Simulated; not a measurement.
Values are calculated unless marked as measured or tabulated.
U+, 91 electrons, occupied as [Xe] 4f14 5d10 5f3 6s1 6p6 7s2 7p1 (not the ground configuration). Level of theory: Dirac Kohn-Sham, BLYP, spin-unpolarised, spherical densities, finite nucleus; open shells are shared between the two j in proportion to 2j + 1; Fermi nuclear charge, rms radius 5.8571 fm (a radial shooting solver on a logarithmic mesh with Libxc functionals).

Normalised radial functions P(r) = r R(r) (large component), r in bohr:

r           6p3/2    7p1/2
0.001044   0.0013   0.0041
0.001226   0.0018   0.0048
0.00145    0.0024   0.0056
0.001701   0.0033   0.0065
0.001997   0.0043   0.0076
0.002343   0.0058   0.0090
0.002772   0.0078   0.0106
0.003253   0.0102   0.0125
0.003817   0.0135   0.0148
0.004479   0.0177   0.0175
0.005299   0.0233   0.0208
0.006218   0.0301   0.0246
0.007297   0.0387   0.0290
0.008563   0.0491   0.0339
0.01013    0.0624   0.0397
0.01189    0.0773   0.0456
0.01395    0.0942   0.0517
0.01637    0.1124   0.0574
0.01937    0.1318   0.0622
0.02273    0.1484   0.0648
0.02667    0.1605   0.0642
0.0313     0.1644   0.0589
0.03702    0.1550   0.0471
0.04344    0.1289   0.0290
0.05098    0.0833   0.0045
0.05983    0.0186  -0.0247
0.07077   -0.0637  -0.0559
0.08305   -0.1430  -0.0796
0.09746   -0.2044  -0.0898
0.1144    -0.2261  -0.0796
0.1353    -0.1866  -0.0438
0.1588    -0.0850   0.0100
0.1863     0.0612   0.0694
0.2187     0.2104   0.1143
0.2587     0.3092   0.1234
0.3035     0.2968   0.0838
0.3562     0.1630   0.0034
0.418     -0.0605  -0.0922
0.4945    -0.3081  -0.1677
0.5803    -0.4573  -0.1799
0.6809    -0.4468  -0.1183
0.7991    -0.2581   0.0034
0.9453     0.0786   0.1520
1.109      0.4330   0.2599
1.302      0.7191   0.2920
1.528      0.8687   0.2292
1.807      0.8603   0.0720
2.121      0.7280  -0.1281
2.489      0.5360  -0.3292
2.92       0.3440  -0.4865
3.455      0.1852  -0.5712
4.054      0.0874  -0.5646
4.758      0.0346  -0.4860
5.583      0.0112  -0.3659
6.604      0.0027  -0.2334
7.75       0.0005  -0.1298
9.095      0.0001  -0.0609
10.67      0.0000  -0.0236
12.63      0.0000  -0.0069
14.82      0.0000  -0.0016

6p3/2: eigenvalue -32.779 eV, 4 radial nodes at r = 0.0623, 0.175, 0.402, 0.912 bohr, <r> = 1.83 bohr, 90 % of the charge inside 2.62 bohr. 7p1/2: eigenvalue -7.815 eV, 5 radial nodes at r = 0.0523, 0.155, 0.358, 0.796, 1.92 bohr, <r> = 4.15 bohr, 90 % of the charge inside 5.96 bohr.

Cost: the run behind this needed 0.23 s (wall time) on one thread (processor not recorded).
